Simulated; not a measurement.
Values are calculated unless marked as measured or tabulated.
Question: The mean radii <r> (bohr) of the occupied orbitals of an atom or ion are listed with their occupations. Code: a radial shooting solver on a logarithmic mesh with Libxc functionals. Model: scalar-relativistic Kohn-Sham, r2SCAN, spin-unpolarised, spherical densities, finite nucleus; meta-GGA in the generalised Kohn-Sham scheme; Fermi nuclear charge, rms radius of each element as measured or else 0.836 A^(1/3) + 0.57 fm.

| orbital | occ. | <r> |
|---|---|---|
| 1s | 2 | 0.01142 |
| 2s | 2 | 0.04789 |
| 2p | 6 | 0.04633 |
| 3s | 2 | 0.1240 |
| 3p | 6 | 0.1311 |
| 3d | 10 | 0.1202 |
| 4s | 2 | 0.2657 |
| 4p | 6 | 0.2913 |
| 4d | 10 | 0.3010 |
| 4f | 14 | 0.2898 |
| 5s | 2 | 0.5373 |
| 5p | 6 | 0.6115 |
| 5d | 10 | 0.7026 |
| 6s | 2 | 1.176 |
| 6p | 6 | 1.498 |
| 5f | 14 | 0.9866 |
| 7s | 2 | 3.416 |
| 7p | 1 | 5.078 |

Name the element and its charge.

Answer: Z = 103, lawrencium, charge 0: Lr in [Rn] 5f14 7s2 7p1. The 1s radius gives Z: for a bare nucleus <r> = (2 gamma + 1)/(2Z) with gamma = sqrt(1 - (Z/c)^2), 0.01126 bohr for Z = 103, and screening makes it slightly larger (0.01142 here). The occupations add up to 103, and the charge is Z minus that.

The run behind this took 0.26 s on one thread (processor not recorded).
